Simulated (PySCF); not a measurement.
# From PBE0 to CCSD(T): MAt along the third period

PBE0 and CCSD(T) in PySCF with def2-SVP on every atom (core potentials on At), for the lowest determinant that a PBE0 search found; no spin–orbit coupling.

| molecule | state (unpaired electrons) | PBE0 Re (Å) | PBE0 ωe (cm⁻¹) | PBE0 De (eV) | CCSD(T) Re (Å) | CCSD(T) ωe (cm⁻¹) | CCSD(T) De (eV) |
| --- | --- | --- | --- | --- | --- | --- | --- |
| NaAt | singlet (closed shell) | 2.801 | 236 | 2.98 | ? | ? | ? |
| MgAt | doublet (σ ↑) | 2.703 | 279 | 2.04 | 2.719 | 284 | 1.75 |
| AlAt | singlet (closed shell) | 2.644 | 293 | 3.64 | 2.648 | 295 | 3.43 |
| PAt | triplet (π ↑↑) | 2.498 | 339 | 2.19 | 2.556 | 306 | 1.54 |
| AtCl | singlet (closed shell) | 2.459 | 356 | 2.14 | 2.498 | 329 | 1.69 |

(1) Estimate the CCSD(T) values of NaAt by adding the mean shift from PBE0 to CCSD(T) of the other rows, and compare with the calculation.

(2) What are the mean differences of PBE0 from CCSD(T) over the whole series?

In a basis of this size CCSD(T) is itself not converged; it tends to give bonds that are too long and too weak.

Correlated steps freeze the inner cores (5 to 9 orbitals); shallow outer-core shells are correlated. Correlated levels converge slowly with the basis: in double zeta they bind strong bonds too weakly, by up to about 1 eV, and carry superposition errors of some tenths. These are scalar-relativistic numbers at best; spin–orbit coupling would shift them, the dissociation energy most. Where the molecule has an RHF reference, its open-shell atoms are computed with UHF. States were picked by a PBE0 search and need not be the measured ground states.

Results:

(1) The mean shifts are +2.9 pm, -13 cm⁻¹ and -0.40 eV, which give 2.830 Å, 223 cm⁻¹ and 2.58 eV. CCSD(T)/def2-SVP gives Re = 2.842 Å, ωe = 231 cm⁻¹, De = 2.87 eV.

(2) Re -3.2 pm, ωe +12 cm⁻¹, De +0.34 eV.
